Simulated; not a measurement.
Results of a calculation; reference values are marked as such.
Bk, 97 electrons, occupied as [Xe] 4f14 5d10 5f10 6s1 6p6 7s2 (not the ground configuration). Level of theory: Dirac Kohn-Sham, PBEsol, spin-unpolarised, spherical densities, finite nucleus; open shells fill j = l - 1/2 first; Fermi nuclear charge, rms radius 5.82 fm (estimated from 0.836 A^(1/3) + 0.57 fm) (a radial shooting solver on a logarithmic mesh with Libxc functionals).

Radial electron density D(r) = 4 pi r^2 rho(r):

| r (bohr) | D(r) (e/bohr) |
|---|---|
| 0.001949 | 66.01 |
| 0.002728 | 91.38 |
| 0.003787 | 118.5 |
| 0.005299 | 142.7 |
| 0.007356 | 154.9 |
| 0.01029 | 150.5 |
| 0.0144 | 137.5 |
| 0.02 | 139.4 |
| 0.02798 | 168.5 |
| 0.03884 | 190.2 |
| 0.05436 | 168.2 |
| 0.07546 | 157.3 |
| 0.1056 | 186.4 |
| 0.1466 | 151.7 |
| 0.2051 | 120.9 |
| 0.287 | 135.6 |
| 0.3984 | 76.49 |
| 0.5575 | 47.23 |
| 0.774 | 38.82 |
| 1.083 | 20.87 |
| 1.503 | 11.14 |
| 2.104 | 4.442 |
| 2.921 | 1.511 |
| 4.087 | 0.6574 |
| 5.719 | 0.2046 |
| 7.939 | 0.02796 |
| 11.11 | 0.001156 |

D(r) has 4 maxima, at r = 0.00797, 0.0388, 0.110, 0.267 bohr, and minima at 0.0168, 0.0685, 0.192 bohr, inside which lie 2.10, 10.83, 30.25 electrons.

The run behind this took 0.21 s of wall time on one thread (processor not recorded).
